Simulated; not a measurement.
`[AlH2][SiH2][O][AlH][SiH3]` + `[AlH2][SH]` → `[AlH2][S][AlH][SiH3]` + `O[SiH2][AlH2]`  (ligand exchange at the Al–O bond)

Gas-phase electronic energies from the program, PBE0-D4/def2-TZVP geometries. CCSD(T)/CBS adds triple-zeta CCSD(T) − MP2 to the extrapolated MP2 energy (def2 sets, frozen cores). This one scheme is used for every species. Functionals use def2-TZVPP. HSE06 is defined as in plane-wave codes. One conformer a species, not always the lowest. Close contacts that the SMILES don't draw, and that count in the energies: H···Al 1.82 Å in `[AlH2][SiH2][O][AlH][SiH3]`; H···Al 2.01 Å in `[AlH2][S][AlH][SiH3]`.

```json
{"level": "revPBE-D4", "ΔE (kJ/mol)": "86.1", "difference from CCSD(T)/CBS": "3.8"}
{"level": "HSE06-D4", "ΔE (kJ/mol)": "84.3", "difference from CCSD(T)/CBS": "2.0"}
{"level": "ωB97X-V", "ΔE (kJ/mol)": "82.4", "difference from CCSD(T)/CBS": "0.1"}
{"level": "PBE-QIDH", "ΔE (kJ/mol)": "83.3", "difference from CCSD(T)/CBS": "1.0"}
{"level": "PBE", "ΔE (kJ/mol)": "83.6", "difference from CCSD(T)/CBS": "1.3"}
{"level": "revPBE", "ΔE (kJ/mol)": "74.6", "difference from CCSD(T)/CBS": "-7.7"}
{"level": "BLYP", "ΔE (kJ/mol)": "73.3", "difference from CCSD(T)/CBS": "-9.0"}
{"level": "r2SCAN", "ΔE (kJ/mol)": "92.7", "difference from CCSD(T)/CBS": "10.4"}
{"level": "BHLYP", "ΔE (kJ/mol)": "72.4", "difference from CCSD(T)/CBS": "-9.9"}
{"level": "CAM-B3LYP", "ΔE (kJ/mol)": "78.9", "difference from CCSD(T)/CBS": "-3.4"}
{"level": "RPA@PBE/def2-TZVPP", "ΔE (kJ/mol)": "83.9", "difference from CCSD(T)/CBS": "1.6"}
{"level": "HF/def2-SVP", "ΔE (kJ/mol)": "50.2", "difference from CCSD(T)/CBS": "-32.1"}
{"level": "CCSD/def2-SVP", "ΔE (kJ/mol)": "79.8", "difference from CCSD(T)/CBS": "-2.5"}
{"level": "HF/def2-TZVPP", "ΔE (kJ/mol)": "53.1", "difference from CCSD(T)/CBS": "-29.2"}
{"level": "MP2/def2-QZVPP", "ΔE (kJ/mol)": "82.1", "difference from CCSD(T)/CBS": "-0.2"}
{"level": "CCSD/CBS(def2)", "ΔE (kJ/mol)": "78.2", "difference from CCSD(T)/CBS": "-4.1"}
{"level": "CCSD(T)/CBS", "ΔE (kJ/mol)": "82.3", "difference from CCSD(T)/CBS": "0"}
```

Largest T1 diagnostic among the species: 0.015.

From r2SCAN to r2SCAN0 (25 % exact exchange), in def2-TZVPP and without D4, ΔE moves by −4.7 kJ/mol. The D4 term adds +7.3 kJ/mol with B3LYP and +3.9 kJ/mol with PBE0; it sums over pairs of atoms, weighted by their polarisabilities, and B3LYP, whose exchange is more repulsive, gets the larger term. In def2-TZVPP, CCSD(T) changes the Hartree–Fock value by +31.1 kJ/mol (the triples alone add +4.1 kJ/mol) and MP2 changes it by +29.6 kJ/mol.

B3LYP here is the variant with VWN-RPA as its local correlation; programs differ in this.

CCSD(T)/CBS has its own doubt, a few kJ/mol and more with outer-core shells, so smaller differences from it don't rank the levels.

Wall times of runs on species here (5 to 13 atoms): HSE06-D4/def2-TZVPP single point, 1.9 s on 2 threads; revPBE-D4/def2-TZVPP single point (4 runs), 1.4 to 5.5 s each on 2 to 4 threads; PBE0-D4/def2-TZVPP single point (4 runs), 1.6 to 8.5 s each on 2 to 4 threads; PBE0-D4/def2-TZVP relaxation (4 runs), 9 s to 2.3 min each on 2 to 4 threads; CCSD(T)/def2-QZVPP single point, 59 s on 2 threads; CCSD(T)/def2-TZVPP single point (4 runs), 5.5 s to 15 min each on 2 to 4 threads. They ran on Arm Neoverse N1 or Arm Neoverse V1 (where recorded). Some hosts were shared, so the times are rough. The program was a development build.
